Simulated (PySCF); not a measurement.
Ga(F)2(Cl)(NH3) (ClF₂GaH₃N), SMILES N.[F][Ga]([F])[Cl] (of its parts, which are bonded in the computed structure), neutral, multiplicity 1. Atoms are numbered in the order given.

```xyz
8

Ga     0.1969     0.1916     0.0000
F      0.7692     0.9360     1.4865
F      0.7692     0.9360    -1.4865
Cl    -0.1126    -1.9357     0.0000
N     -1.7073     0.9686     0.0000
H     -2.4187     0.2364     0.0000
H     -1.8332     1.5508    -0.8300
H     -1.8332     1.5508     0.8300
```
Charge 0, spin multiplicity 1.

Geometry optimised at PBE0-D3(BJ)/def2-SVP. The structure was generated by enumeration; whether it is a known compound was not checked.

Method: PBE/def2-TZVP (PySCF).

Atomic charges (e):

| atom | IAO | meta-Löwdin |
|---|---|---|
| Ga1 | 1.08 | … |
| F2 | -0.53 | -0.50 |
| F3 | -0.53 | -0.50 |
| Cl4 | -0.34 | … |
| N5 | -0.61 | … |
| H6 | 0.31 | 0.27 |
| H7 | 0.31 | 0.27 |
| H8 | 0.31 | 0.27 |

**Question.** Fill in the missing entries. (An estimate is asked for; the answer gives what the named calculation found.)

**Answer.** 
- Ga1, meta-Löwdin: 0.96
- Cl4, meta-Löwdin: -0.31
- N5, meta-Löwdin: -0.47
